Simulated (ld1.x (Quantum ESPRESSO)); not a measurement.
**LDA (PZ) TM dataset for Hg (Z = 80), scalar-relativistic all-electron reference.**

The input file (ld1.x (Quantum ESPRESSO) 7.5):

```
&input
   title='Hg', zed=80., rel=1, dft='PZ', iswitch=3,
   config='[Xe] 4f14 5d10 6s1.5 6p0.5',
   nld=3, rlderiv=3.80, eminld=-3.0, emaxld=5.0, deld=0.02
 /
 &inputp
   pseudotype=2, tm=.true., lloc=0,
   nlcc=.false.,
   file_pseudopw='Hg.UPF', file_wfcaegen='ae.wfc', file_wfcncgen='nc.wfc', file_beta='beta', file_chi='chi'
 /
3
6P  2  1   0.50   0.00  3.50  3.50  0.0
5D  3  2  10.00   0.00  2.30  2.30  0.0
6S  1  0   1.50   0.00  1.80  1.80  0.0
 &test
   configts(1)='5d10 6s1.5 6p0.5'
 /
```

Command:

```bash
ld1.x < Hg.in > Hg.out
```

Output (shortened: banner, matrices, multipoles, cross overlaps and the repeated all-electron block are left out):

```
Program LD1 v.7.5
     --------------------------- All-electron run ----------------------------

     Hg
     scalar relativistic calculation

     atomic number is 80.00
     dft =PZ   lsd =0 sic =0 latt =0  beta=0.20 tr2=1.0E-14
     Exchange-correlation= PZ
                           (   1   1   0   0   0   0   0)
     mesh =1279 r(mesh) =  98.78773 a.u. xmin = -7.00 dx = 0.01250
     1 Ry =  13.60569312 eV, c = 137.03599908

     n l     nl                  e(Ry)          e(Ha)          e(eV)
     1 0     1S 1( 2.00)     -6109.4294     -3054.7147    -83123.0218
     2 0     2S 1( 2.00)     -1082.9492      -541.4746    -14734.2751
     2 1     2P 1( 6.00)      -934.0982      -467.0491    -12709.0531
     3 0     3S 1( 2.00)      -257.0274      -128.5137     -3497.0356
     3 1     3P 1( 6.00)      -214.0346      -107.0173     -2912.0888
     4 0     4S 1( 2.00)       -56.5289       -28.2644      -769.1142
     4 1     4P 1( 6.00)       -42.4316       -21.2158      -577.3109
     3 2     3D 1(10.00)      -168.7628       -84.3814     -2296.1352
     5 0     5S 1( 2.00)        -8.7995        -4.3997      -119.7229
     5 1     5P 1( 6.00)        -4.9926        -2.4963       -67.9284
     4 2     4D 1(10.00)       -25.7134       -12.8567      -349.8483
     4 3     4F 1(14.00)        -7.1654        -3.5827       -97.4901
     5 2     5D 1(10.00)        -0.8223        -0.4111       -11.1874
     6 0     6S 1( 1.50)        -0.5857        -0.2929        -7.9693
     6 1     6P 1( 0.50)        -0.1328        -0.0664        -1.8074

     final scf error:  9.1E-15 reached in  33 iterations

     Etot =  -39223.741729 Ry,  -19611.870865 Ha, -533666.193104 eV

     Ekin =   44032.976963 Ry,   22016.488481 Ha,  599099.171845 eV
     Encl =  -97739.876199 Ry,  -48869.938099 Ha,-1329818.761443 eV
     Eh   =   15202.289899 Ry,    7601.144950 Ha,  206837.691133 eV
     Exc  =    -719.132392 Ry,    -359.566196 Ha,   -9784.294640 eV

     normalization and overlap integrals

     s(1S/1S) =  1.000000  <r> =   0.0166  <r2> =    0.0004  r(max) =   0.0102
     s(2S/2S) =  1.000000  <r> =   0.0700  <r2> =    0.0058  r(max) =   0.0589
     s(2P/2P) =  1.000000  <r> =   0.0633  <r2> =    0.0049  r(max) =   0.0488
     s(3S/3S) =  1.000000  <r> =   0.1808  <r2> =    0.0374  r(max) =   0.1662
     s(3P/3P) =  1.000000  <r> =   0.1822  <r2> =    0.0385  r(max) =   0.1662
     s(4S/4S) =  1.000000  <r> =   0.3994  <r2> =    0.1801  r(max) =   0.3746
     s(4P/4P) =  1.000000  <r> =   0.4258  <r2> =    0.2060  r(max) =   0.3938
     s(3D/3D) =  1.000000  <r> =   0.1651  <r2> =    0.0319  r(max) =   0.1361
     s(5S/5S) =  1.000000  <r> =   0.9003  <r2> =    0.9095  r(max) =   0.8232
     s(5P/5P) =  1.000000  <r> =   1.0385  <r2> =    1.2203  r(max) =   0.9212
     s(4D/4D) =  1.000000  <r> =   0.4492  <r2> =    0.2331  r(max) =   0.4037
     s(4F/4F) =  1.000000  <r> =   0.4826  <r2> =    0.2811  r(max) =   0.3653
     s(5D/5D) =  1.000000  <r> =   1.4930  <r2> =    2.6584  r(max) =   1.1682
     s(6S/6S) =  1.000000  <r> =   2.6428  <r2> =    8.0134  r(max) =   2.1825
     s(6P/6P) =  1.000000  <r> =   4.2440  <r2> =   21.5187  r(max) =   3.1755

     ------------------------ End of All-electron run ------------------------

     --------------------- Generating NC pseudopotential ---------------------

      Generating local pot.: lloc=0, matching radius rcloc =   1.8000

      Wfc   6P  rcut= 3.466  Using Troullier-Martins method

      Wfc   5D  rcut= 2.323  Using Troullier-Martins method

     ------------------- End of pseudopotential generation -------------------

     Computing logarithmic derivative in   3.80662
     Computing logarithmic derivative in   3.80662
     Computing the partial wave expansion
       no projector for channel:   0
     R is outside the sphere for l=    1 j= 0.00
     R is outside the sphere for l=    2 j= 0.00

     ---------------------- Testing the pseudopotential ----------------------

     Hg
     scalar relativistic calculation

     atomic number is 80.00   valence charge is 12.00
     dft =PZ   lsd =0 sic =0 latt =0  beta=0.20 tr2=1.0E-14
     mesh =1279 r(mesh) =  98.78773 xmin = -7.00 dx = 0.01250

     n l     nl             e AE (Ry)        e PS (Ry)    De AE-PS (Ry)
     3 2     5D   1(10.00)       -0.82226       -0.82226        0.00000
     1 0     6S   1( 1.50)       -0.58573       -0.58573       -0.00000
     2 1     6P   1( 0.50)       -0.13284       -0.13284        0.00000

     eps = 2.6E-15  iter = 14

     Etot =  -39223.741729 Ry,  -19611.870865 Ha, -533666.193104 eV
     Etotps =   -82.000332 Ry,     -41.000166 Ha,   -1115.671359 eV

     Ekin =      54.708253 Ry,      27.354127 Ha,     744.343703 eV
     Encl =    -138.938716 Ry,     -69.469358 Ha,   -1890.357536 eV
     Ehrt =      76.376517 Ry,      38.188258 Ha,    1039.155450 eV
     Ecxc =     -11.453352 Ry,      -5.726676 Ha,    -155.830795 eV
     Epseu=     -62.693034 Ry,     -31.346517 Ha,    -852.982180 eV

     ---------------------- End of pseudopotential test ----------------------
```

Generation and configuration tests took about 3.5 s on one core of a shared server CPU.

Transferability test of the new file with ld1.x, input:

```
&input
   title='Hg', zed=80., rel=1, dft='PZ', iswitch=2,
   config='[Xe] 4f14 5d10 6s1.5 6p0.5'
 /
 &test
   file_pseudo='Hg.UPF', nconf=10,
   configts(1)='5d10 6s1.5 6p0.5',
   configts(2)='5d10 6s2 6p0',
   configts(3)='5d10 6s1 6p0',
   configts(4)='5d10 6s0 6p0',
   configts(5)='5d10 6s0 6p2',
   configts(6)='5d9 6s2 6p1',
   configts(7)='5d8 6s0 6p0',
   configts(8)='5d9 6s0 6p0',
   configts(9)='5d10 6s1.5 6p0.5', lsdts(9)=1,
   configts(10)='5d10 6s1 6p0', lsdts(10)=1
 /
```

```bash
ld1.x < Hg.test.in > Hg.test.out
```

Pseudopotential blocks of its output, shortened (energy terms left out):

```
     ---------------------- Testing the pseudopotential ----------------------

     n l     nl             e AE (Ry)        e PS (Ry)    De AE-PS (Ry)
     3 2     5D   1(10.00)       -0.82226       -0.82226        0.00000
     1 0     6S   1( 1.50)       -0.58573       -0.58573       -0.00000
     2 1     6P   1( 0.50)       -0.13284       -0.13284        0.00000

     eps = 3.7E-15  iter = 15

     Etot =  -39223.741729 Ry,  -19611.870865 Ha, -533666.193104 eV
     Etotps =   -82.000333 Ry,     -41.000166 Ha,   -1115.671366 eV

     ---------------------- End of pseudopotential test ----------------------

          ---------------------- Testing the pseudopotential ----------------------

     n l     nl             e AE (Ry)        e PS (Ry)    De AE-PS (Ry)
     3 2     5D   1(10.00)       -0.74000       -0.74012        0.00011
     1 0     6S   1( 2.00)       -0.52439       -0.52466        0.00027
     2 1     6P   1( 0.00)       -0.08736       -0.08732       -0.00003

     eps = 5.3E-16  iter = 10

     Etot =  -39223.963748 Ry,  -19611.981874 Ha, -533669.213822 eV
     Etotps =   -82.222499 Ry,     -41.111250 Ha,   -1118.694091 eV
     dEtot_ae =      -0.222019 Ry
     dEtot_ps =      -0.222166 Ry,   Delta E=       0.000148 Ry

     ---------------------- End of pseudopotential test ----------------------

          ---------------------- Testing the pseudopotential ----------------------

     n l     nl             e AE (Ry)        e PS (Ry)    De AE-PS (Ry)
     3 2     5D   1(10.00)       -1.40385       -1.40298       -0.00087
     1 0     6S   1( 1.00)       -1.11066       -1.11061       -0.00005
     2 1     6P   1( 0.00)       -0.56438       -0.56502        0.00065

     eps = 5.9E-16  iter =  9

     Etot =  -39223.151752 Ry,  -19611.575876 Ha, -533658.166050 eV
     Etotps =   -81.410080 Ry,     -40.705040 Ha,   -1107.640565 eV
     dEtot_ae =       0.589978 Ry
     dEtot_ps =       0.590253 Ry,   Delta E=      -0.000275 Ry

     ---------------------- End of pseudopotential test ----------------------

          ---------------------- Testing the pseudopotential ----------------------

     n l     nl             e AE (Ry)        e PS (Ry)    De AE-PS (Ry)
     3 2     5D   1(10.00)       -2.13676       -2.13554       -0.00122
     1 0     6S   1( 0.00)       -1.74819       -1.74770       -0.00049
     2 1     6P   1( 0.00)       -1.10718       -1.11003        0.00285

     eps = 3.4E-16  iter =  7

     Etot =  -39221.726158 Ry,  -19610.863079 Ha, -533638.769860 eV
     Etotps =   -79.984284 Ry,     -39.992142 Ha,   -1088.241619 eV
     dEtot_ae =       2.015571 Ry
     dEtot_ps =       2.016049 Ry,   Delta E=      -0.000478 Ry

     ---------------------- End of pseudopotential test ----------------------

          ---------------------- Testing the pseudopotential ----------------------

     n l     nl             e AE (Ry)        e PS (Ry)    De AE-PS (Ry)
     3 2     5D   1(10.00)       -1.02539       -1.02467       -0.00071
     1 0     6S   1( 0.00)       -0.72944       -0.72773       -0.00170
     2 1     6P   1( 2.00)       -0.22529       -0.22500       -0.00029

     eps = 1.4E-15  iter = 10

     Etot =  -39223.022921 Ry,  -19611.511460 Ha, -533656.413214 eV
     Etotps =   -81.282325 Ry,     -40.641163 Ha,   -1105.902374 eV
     dEtot_ae =       0.718809 Ry
     dEtot_ps =       0.718008 Ry,   Delta E=       0.000801 Ry

     ---------------------- End of pseudopotential test ----------------------

          ---------------------- Testing the pseudopotential ----------------------

     n l     nl             e AE (Ry)        e PS (Ry)    De AE-PS (Ry)
     3 2     5D   1( 9.00)       -1.06218       -1.06744        0.00527  !
     1 0     6S   1( 2.00)       -0.70148       -0.70094       -0.00054
     2 1     6P   1( 1.00)       -0.19009       -0.18913       -0.00095

     eps = 9.9E-15  iter = 16

     Etot =  -39223.202618 Ry,  -19611.601309 Ha, -533658.858124 eV
     Etotps =   -81.458171 Ry,     -40.729086 Ha,   -1108.294883 eV
     dEtot_ae =       0.539111 Ry
     dEtot_ps =       0.542161 Ry,   Delta E=      -0.003050 Ry

     ---------------------- End of pseudopotential test ----------------------

          ---------------------- Testing the pseudopotential ----------------------

     n l     nl             e AE (Ry)        e PS (Ry)    De AE-PS (Ry)
     3 2     5D   1( 8.00)       -4.22635       -4.24627        0.01992  !
     1 0     6S   1( 0.00)       -3.39515       -3.40667        0.01152  !
     2 1     6P   1( 0.00)       -2.53151       -2.55346        0.02195  !

     eps = 4.9E-16  iter =  7

     Etot =  -39215.416437 Ry,  -19607.708218 Ha, -533552.921729 eV
     Etotps =   -73.655190 Ry,     -36.827595 Ha,   -1002.129917 eV
     dEtot_ae =       8.325292 Ry
     dEtot_ps =       8.345143 Ry,   Delta E=      -0.019850 Ry

     ---------------------- End of pseudopotential test ----------------------

          ---------------------- Testing the pseudopotential ----------------------

     n l     nl             e AE (Ry)        e PS (Ry)    De AE-PS (Ry)
     3 2     5D   1( 9.00)       -3.14290       -3.15142        0.00852  !
     1 0     6S   1( 0.00)       -2.54231       -2.54454        0.00223
     2 1     6P   1( 0.00)       -1.78640       -1.79490        0.00850  !

     eps = 5.8E-16  iter =  7

     Etot =  -39219.093989 Ry,  -19609.546995 Ha, -533602.957381 eV
     Etotps =   -77.348063 Ry,     -38.674031 Ha,   -1052.374007 eV
     dEtot_ae =       4.647740 Ry
     dEtot_ps =       4.652270 Ry,   Delta E=      -0.004530 Ry

     ---------------------- End of pseudopotential test ----------------------

          ---------------------- Testing the pseudopotential ----------------------

     n l     nl             e AE (Ry)        e PS (Ry)    De AE-PS (Ry)
     3 2     5D   1( 5.00)       -0.82478       -0.82565        0.00088
     1 0     6S   1( 1.00)       -0.59877       -0.59906        0.00029
     2 1     6P   1( 0.50)       -0.14488       -0.14492        0.00004
     3 2     5D   2( 5.00)       -0.81311       -0.81214       -0.00097
     1 0     6S   2( 0.50)       -0.56559       -0.56519       -0.00040
     2 1     6P   2( 0.00)       -0.11358       -0.11349       -0.00009

     eps = 7.2E-15  iter = 19

     Etot =  -39223.749635 Ry,  -19611.874817 Ha, -533666.300662 eV
     Etotps =   -82.008357 Ry,     -41.004178 Ha,   -1115.780532 eV
     dEtot_ae =      -0.007905 Ry
     dEtot_ps =      -0.008024 Ry,   Delta E=       0.000118 Ry

     ---------------------- End of pseudopotential test ----------------------

          ---------------------- Testing the pseudopotential ----------------------

     n l     nl             e AE (Ry)        e PS (Ry)    De AE-PS (Ry)
     3 2     5D   1( 5.00)       -1.41217       -1.41316        0.00100
     1 0     6S   1( 1.00)       -1.13196       -1.13248        0.00052
     2 1     6P   1( 0.00)       -0.58261       -0.58349        0.00088
     3 2     5D   2( 5.00)       -1.39213       -1.38921       -0.00292
     1 0     6S   2( 0.00)       -1.08410       -1.08327       -0.00083
     2 1     6P   2( 0.00)       -0.54062       -0.54095        0.00032

     eps = 5.6E-15  iter = 12

     Etot =  -39223.163589 Ry,  -19611.581794 Ha, -533658.327099 eV
     Etotps =   -81.422254 Ry,     -40.711127 Ha,   -1107.806200 eV
     dEtot_ae =       0.578141 Ry
     dEtot_ps =       0.578079 Ry,   Delta E=       0.000062 Ry

     ---------------------- End of pseudopotential test ----------------------
```
